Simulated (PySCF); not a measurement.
PySCF input for CH6N2Si2, SMILES N1[SiH2][Si@H](C=1)N, CAM-B3LYP/def2-TZVP. The structure is a stationary point at B3LYP-D3(BJ)/def2-SVP. The structure was generated by enumeration; whether it is a known compound was not checked. One conformer was computed; it need not be the lowest.

```python
import numpy as np
from pyscf import gto, scf, dft, lo
from pyscf.data import radii
from pyscf.prop.polarizability import rks as pol

mol = gto.M(
    atom='''
    N     2.20977004    0.47968896    0.74446609
    Si    0.90798487   -0.26329923   -0.10496011
    C    -0.59928988   -1.13496644    0.75149147
    N    -1.68603612   -0.63231907    0.27185934
    Si   -1.12351781    0.75749385   -0.74864833
    H     2.08069505    1.20100612    1.44481380
    H     3.15394730    0.11052718    0.73465224
    H     1.55547062   -1.18776559   -1.08581578
    H    -0.65486513   -1.96624977    1.48455265
    H    -1.51111830    2.05294535   -0.11465383
    H    -1.67706653    0.74902163   -2.13625753
    ''',
    basis='def2-TZVP',
    charge=0,
    spin=0,
    max_memory=1600,
    verbose=4,
)
mf = dft.RKS(mol, xc='cam-b3lyp').density_fit(auxbasis='def2-universal-jkfit')
mf.grids.level = 3
mf.conv_tol = 1e-10
mf.max_cycle = 100
mf.kernel()
mf.analyze()

# [left out here: the lines that compute and print the populations, bond orders, multipoles, ESP charges and polarizability]
```

It prints:

```
[...]
MO #135 energy= 2.2306528084361    occ= 0
MO #136 energy= 2.29529606349501   occ= 0
MO #137 energy= 2.32998151718411   occ= 0
MO #138 energy= 2.35602032428699   occ= 0
MO #139 energy= 2.38150606544996   occ= 0
MO #140 energy= 2.42170033567346   occ= 0
MO #141 energy= 2.437493625759     occ= 0
MO #142 energy= 2.46603151280914   occ= 0
MO #143 energy= 2.49944967961798   occ= 0
MO #144 energy= 2.50820688201176   occ= 0
MO #145 energy= 2.60734778327662   occ= 0
MO #146 energy= 2.64776468807418   occ= 0
MO #147 energy= 2.68804497137441   occ= 0
MO #148 energy= 2.72860985549003   occ= 0
MO #149 energy= 2.82217250339816   occ= 0
MO #150 energy= 2.83913219575349   occ= 0
MO #151 energy= 2.89224819298763   occ= 0
MO #152 energy= 2.94857803424643   occ= 0
MO #153 energy= 2.99901038024987   occ= 0
MO #154 energy= 3.02334467719307   occ= 0
MO #155 energy= 3.04404264605612   occ= 0
MO #156 energy= 3.06800489442498   occ= 0
MO #157 energy= 3.1248045701894    occ= 0
MO #158 energy= 3.19145540471895   occ= 0
MO #159 energy= 3.24438257867087   occ= 0
MO #160 energy= 3.31829585299047   occ= 0
MO #161 energy= 3.33769690982629   occ= 0
MO #162 energy= 3.38027092634431   occ= 0
MO #163 energy= 3.40506851505873   occ= 0
MO #164 energy= 3.45469871020737   occ= 0
MO #165 energy= 3.57421273629648   occ= 0
MO #166 energy= 3.64403803562302   occ= 0
MO #167 energy= 3.82985031415441   occ= 0
MO #168 energy= 4.06263811913138   occ= 0
MO #169 energy= 4.13825461772292   occ= 0
MO #170 energy= 4.15196894231434   occ= 0
MO #171 energy= 4.24262565328563   occ= 0
MO #172 energy= 4.27704922316693   occ= 0
MO #173 energy= 4.34199539964962   occ= 0
MO #174 energy= 4.37024372822591   occ= 0
MO #175 energy= 4.44760805361147   occ= 0
MO #176 energy= 4.5322965126383    occ= 0
MO #177 energy= 4.64069684719722   occ= 0
MO #178 energy= 4.70256608929841   occ= 0
MO #179 energy= 4.83990143795718   occ= 0
MO #180 energy= 4.87414781421207   occ= 0
MO #181 energy= 4.9110684891214    occ= 0
MO #182 energy= 4.92148522567459   occ= 0
MO #183 energy= 4.97141897758824   occ= 0
MO #184 energy= 5.09130266700343   occ= 0
MO #185 energy= 5.11060831770477   occ= 0
MO #186 energy= 5.15525315589386   occ= 0
MO #187 energy= 5.31867533303747   occ= 0
MO #188 energy= 5.33368478151676   occ= 0
MO #189 energy= 5.38326141304356   occ= 0
MO #190 energy= 5.44571381548897   occ= 0
MO #191 energy= 5.50414384458245   occ= 0
MO #192 energy= 5.7328873449736    occ= 0
MO #193 energy= 6.2321390624482    occ= 0
MO #194 energy= 6.28124402760519   occ= 0
MO #195 energy= 6.36774439033486   occ= 0
MO #196 energy= 6.41858961907645   occ= 0
MO #197 energy= 6.66162081008703   occ= 0
MO #198 energy= 6.82918987715299   occ= 0
MO #199 energy= 10.895554588415    occ= 0
MO #200 energy= 11.3611122128632   occ= 0
MO #201 energy= 22.4084163410631   occ= 0
MO #202 energy= 31.7526105737532   occ= 0
MO #203 energy= 32.0267230604577   occ= 0
 ** Mulliken pop on meta-lowdin orthogonal AOs  **
 ** Mulliken pop  **
pop of  0 N 1s            1.99992
pop of  0 N 2s            1.30148
pop of  0 N 3s            0.00134
pop of  0 N 4s            0.00190
pop of  0 N 5s            0.00013
pop of  0 N 2px           1.31703
pop of  0 N 2py           1.49972
pop of  0 N 2pz           1.56242
pop of  0 N 3px           0.00230
pop of  0 N 3py           0.01397
pop of  0 N 3pz           0.01562
pop of  0 N 4px           0.00081
pop of  0 N 4py           0.00086
pop of  0 N 4pz           0.00090
pop of  0 N 3dxy          0.00114
pop of  0 N 3dyz          0.00219
pop of  0 N 3dz^2         0.00062
pop of  0 N 3dxz          0.00073
pop of  0 N 3dx2-y2       0.00071
pop of  0 N 4dxy          0.00008
pop of  0 N 4dyz          0.00020
pop of  0 N 4dz^2         0.00014
pop of  0 N 4dxz          0.00012
pop of  0 N 4dx2-y2       0.00035
pop of  0 N 4f-3          0.00047
pop of  0 N 4f-2          0.00032
pop of  0 N 4f-1          0.00046
pop of  0 N 4f+0          0.00020
pop of  0 N 4f+1          0.00026
pop of  0 N 4f+2          0.00045
pop of  0 N 4f+3          0.00013
pop of  1 Si 1s           1.99999
pop of  1 Si 2s           1.99964
pop of  1 Si 3s           1.06725
pop of  1 Si 4s           0.00395
pop of  1 Si 5s           0.00038
pop of  1 Si 2px          1.99984
pop of  1 Si 2py          1.99984
pop of  1 Si 2pz          1.99984
pop of  1 Si 3px          0.73216
pop of  1 Si 3py          0.78008
pop of  1 Si 3pz          0.72837
pop of  1 Si 4px          0.00638
pop of  1 Si 4py          0.00681
pop of  1 Si 4pz          0.00702
pop of  1 Si 5px          0.00131
pop of  1 Si 5py          0.00067
pop of  1 Si 5pz          0.00077
pop of  1 Si 6px          0.00014
pop of  1 Si 6py          0.00008
pop of  1 Si 6pz          0.00010
pop of  1 Si 3dxy         0.01664
pop of  1 Si 3dyz         0.00892
pop of  1 Si 3dz^2        0.00738
pop of  1 Si 3dxz         0.01382
pop of  1 Si 3dx2-y2      0.00377
pop of  1 Si 4dxy         0.00286
pop of  1 Si 4dyz         0.00143
pop of  1 Si 4dz^2        0.00036
pop of  1 Si 4dxz         0.00273
pop of  1 Si 4dx2-y2      0.00108
pop of  1 Si 4f-3         0.00098
pop of  1 Si 4f-2         0.00147
pop of  1 Si 4f-1         0.00026
pop of  1 Si 4f+0         0.00038
pop of  1 Si 4f+1         0.00055
pop of  1 Si 4f+2         0.00047
pop of  1 Si 4f+3         0.00052
pop of  2 C 1s            1.99989
pop of  2 C 2s            1.10817
pop of  2 C 3s            0.00657
pop of  2 C 4s            0.00185
pop of  2 C 5s            0.00033
pop of  2 C 2px           1.08588
pop of  2 C 2py           0.98386
pop of  2 C 2pz           0.96490
pop of  2 C 3px           0.00728
pop of  2 C 3py           0.00260
pop of  2 C 3pz           0.00291
pop of  2 C 4px           0.00259
pop of  2 C 4py           0.00086
pop of  2 C 4pz           0.00062
pop of  2 C 3dxy          0.00234
pop of  2 C 3dyz          0.00339
pop of  2 C 3dz^2         0.00245
pop of  2 C 3dxz          0.00240
pop of  2 C 3dx2-y2       0.00270
pop of  2 C 4dxy          0.00016
pop of  2 C 4dyz          0.00045
pop of  2 C 4dz^2         0.00026
pop of  2 C 4dxz          0.00022
pop of  2 C 4dx2-y2       0.00049
pop of  2 C 4f-3          0.00041
pop of  2 C 4f-2          0.00029
pop of  2 C 4f-1          0.00053
pop of  2 C 4f+0          0.00043
pop of  2 C 4f+1          0.00010
pop of  2 C 4f+2          0.00068
pop of  2 C 4f+3          0.00011
pop of  3 N 1s            1.99992
pop of  3 N 2s            1.48224
pop of  3 N 3s            0.00871
pop of  3 N 4s            0.00177
pop of  3 N 5s            0.00011
pop of  3 N 2px           1.53062
pop of  3 N 2py           1.23505
pop of  3 N 2pz           1.15813
pop of  3 N 3px           0.01001
pop of  3 N 3py           0.00440
pop of  3 N 3pz           0.00390
pop of  3 N 4px           0.00085
pop of  3 N 4py           0.00054
pop of  3 N 4pz           0.00037
pop of  3 N 3dxy          0.00376
pop of  3 N 3dyz          0.00222
pop of  3 N 3dz^2         0.00120
pop of  3 N 3dxz          0.00376
pop of  3 N 3dx2-y2       0.00298
pop of  3 N 4dxy          0.00020
pop of  3 N 4dyz          0.00051
pop of  3 N 4dz^2         0.00023
pop of  3 N 4dxz          0.00014
pop of  3 N 4dx2-y2       0.00023
pop of  3 N 4f-3          0.00022
pop of  3 N 4f-2          0.00030
pop of  3 N 4f-1          0.00011
pop of  3 N 4f+0          0.00011
pop of  3 N 4f+1          0.00003
pop of  3 N 4f+2          0.00028
pop of  3 N 4f+3          0.00003
pop of  4 Si 1s           1.99999
pop of  4 Si 2s           1.99964
pop of  4 Si 3s           1.11062
pop of  4 Si 4s           0.00526
pop of  4 Si 5s           0.00033
pop of  4 Si 2px          1.99983
pop of  4 Si 2py          1.99983
pop of  4 Si 2pz          1.99983
pop of  4 Si 3px          0.83798
pop of  4 Si 3py          0.71428
pop of  4 Si 3pz          0.77729
pop of  4 Si 4px          0.00809
pop of  4 Si 4py          0.00956
pop of  4 Si 4pz          0.00879
pop of  4 Si 5px          0.00035
pop of  4 Si 5py          0.00075
pop of  4 Si 5pz          0.00072
pop of  4 Si 6px          0.00004
pop of  4 Si 6py          0.00008
pop of  4 Si 6pz          0.00008
pop of  4 Si 3dxy         0.00509
pop of  4 Si 3dyz         0.00806
pop of  4 Si 3dz^2        0.01242
pop of  4 Si 3dxz         0.00371
pop of  4 Si 3dx2-y2      0.01431
pop of  4 Si 4dxy         0.00166
pop of  4 Si 4dyz         0.00142
pop of  4 Si 4dz^2        0.00162
pop of  4 Si 4dxz         0.00202
pop of  4 Si 4dx2-y2      0.00134
pop of  4 Si 4f-3         0.00061
pop of  4 Si 4f-2         0.00038
pop of  4 Si 4f-1         0.00047
pop of  4 Si 4f+0         0.00087
pop of  4 Si 4f+1         0.00066
pop of  4 Si 4f+2         0.00029
pop of  4 Si 4f+3         0.00065
pop of  5 H 1s            0.75043
pop of  5 H 2s            0.00494
pop of  5 H 3s            0.00380
pop of  5 H 2px           0.00014
pop of  5 H 2py           0.00100
pop of  5 H 2pz           0.00104
pop of  6 H 1s            0.74622
pop of  6 H 2s            0.00517
pop of  6 H 3s            0.00384
pop of  6 H 2px           0.00061
pop of  6 H 2py           0.00078
pop of  6 H 2pz           0.00083
pop of  7 H 1s            1.09541
pop of  7 H 2s            0.00255
pop of  7 H 3s            0.00050
pop of  7 H 2px           0.00074
pop of  7 H 2py           0.00149
pop of  7 H 2pz           0.00162
pop of  8 H 1s            0.88528
pop of  8 H 2s            0.00464
pop of  8 H 3s            0.00276
pop of  8 H 2px           0.00017
pop of  8 H 2py           0.00062
pop of  8 H 2pz           0.00048
pop of  9 H 1s            1.08904
pop of  9 H 2s            0.00275
pop of  9 H 3s            0.00071
pop of  9 H 2px           0.00036
pop of  9 H 2py           0.00290
pop of  9 H 2pz           0.00091
pop of  10 H 1s           1.08760
pop of  10 H 2s           0.00300
pop of  10 H 3s           0.00072
pop of  10 H 2px          0.00070
pop of  10 H 2py          0.00006
pop of  10 H 2pz          0.00344
 [note: PySCF takes these on meta-Lowdin orbitals]
 ** Mulliken atomic charges  **
charge of    0N =     -0.72696
charge of    1Si =      0.60177
charge of    2C =     -0.18572
charge of    3N =     -0.45292
charge of    4Si =      0.47107
charge of    5H =      0.23866
charge of    6H =      0.24256
charge of    7H =     -0.10230
charge of    8H =      0.10606
charge of    9H =     -0.09668
charge of   10H =     -0.09553
Dipole moment(X, Y, Z, Debye):  3.08805,  0.69998,  0.75615
Mulliken charges [-0.632   0.317  -0.1409 -0.2671  0.2562  0.2373  0.2387 -0.034   0.1131
 -0.0444 -0.044 ] spin [0. 0. 0. 0. 0. 0. 0. 0. 0. 0. 0.]
lowdin charges [-0.2714  0.1344 -0.334  -0.0333  0.1949  0.1569  0.1587 -0.0292  0.1097
 -0.0418 -0.0448] spin [0. 0. 0. 0. 0. 0. 0. 0. 0. 0. 0.]
meta_lowdin charges [-0.727   0.6018 -0.1857 -0.4529  0.4711  0.2387  0.2426 -0.1023  0.1061
 -0.0967 -0.0955] spin [0. 0. 0. 0. 0. 0. 0. 0. 0. 0. 0.]
IAO charges [-0.8493  0.7342 -0.2412 -0.5262  0.5873  0.2713  0.2747 -0.1307  0.133
 -0.127  -0.1261] spin [0. 0. 0. 0. 0. 0. 0. 0. 0. 0. 0.]
bond order N1-Si2: Mayer 1.123, Wiberg (Lowdin) 1.573
bond order Si2-C3: Mayer 0.839, Wiberg (Lowdin) 1.055
bond order Si2-N4: Mayer 0.072, Wiberg (Lowdin) 0.313
bond order C3-N4: Mayer 1.879, Wiberg (Lowdin) 2.318
bond order Si2-Si5: Mayer 0.936, Wiberg (Lowdin) 1.012
bond order C3-Si5: Mayer 0.063, Wiberg (Lowdin) 0.464
bond order N4-Si5: Mayer 0.988, Wiberg (Lowdin) 1.191
bond order N1-H6: Mayer 0.921, Wiberg (Lowdin) 0.959
bond order N1-H7: Mayer 0.920, Wiberg (Lowdin) 0.956
bond order Si2-H8: Mayer 0.947, Wiberg (Lowdin) 0.902
bond order C3-H9: Mayer 0.914, Wiberg (Lowdin) 0.895
bond order Si5-H10: Mayer 0.937, Wiberg (Lowdin) 0.947
bond order Si5-H11: Mayer 0.938, Wiberg (Lowdin) 0.955
dipole / D [3.0881 0.7    0.7561] traceless quadrupole (Buckingham) / D A [[-2.2212 -2.3751  5.163 ]
 [-2.3751  0.5671  0.859 ]
 [ 5.163   0.859   1.6541]]
ESP charges [-1.0815  0.3802  0.1866 -0.513   0.3347  0.424   0.4379 -0.0786  0.0399
 -0.0555 -0.0747]
Isotropic polarizability 76.3064249039
Polarizability anisotropy 18.0473759081
```

Self-consistency was reached. The polarizabilities are in bohr³. The printed anisotropy is formed from the diagonal elements of the tensor alone, so it depends on the orientation of the molecule; the off-diagonal elements are not small here (xy −6.57, xz 7.65, yz −7.13 bohr³), and the full, rotationally invariant anisotropy is considerably larger.
